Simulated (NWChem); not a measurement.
|  | SMILES | formula | geometry optimised at |
|---|---|---|---|
| A | [Cl][K] | KCl | PBE0/def2-SVP |
| B | CCI | C2H5I | PBE-D3(BJ)/def2-SVP |
| C | [O]=[W]([F])([F])([F])[F] | WOF4 | PBE0/def2-SVP |
| D | [CH3][Mg][CH3] | C2H6Mg | B3LYP/6-31G* (spherical d) |

Task: Rank by dipole moment, lowest first, as NWChem gives it at PBE/def2-SVP; def2 core potentials past Kr.

Result: D (0.00 D), C (0.46 D), B (1.91 D), A (9.08 D)
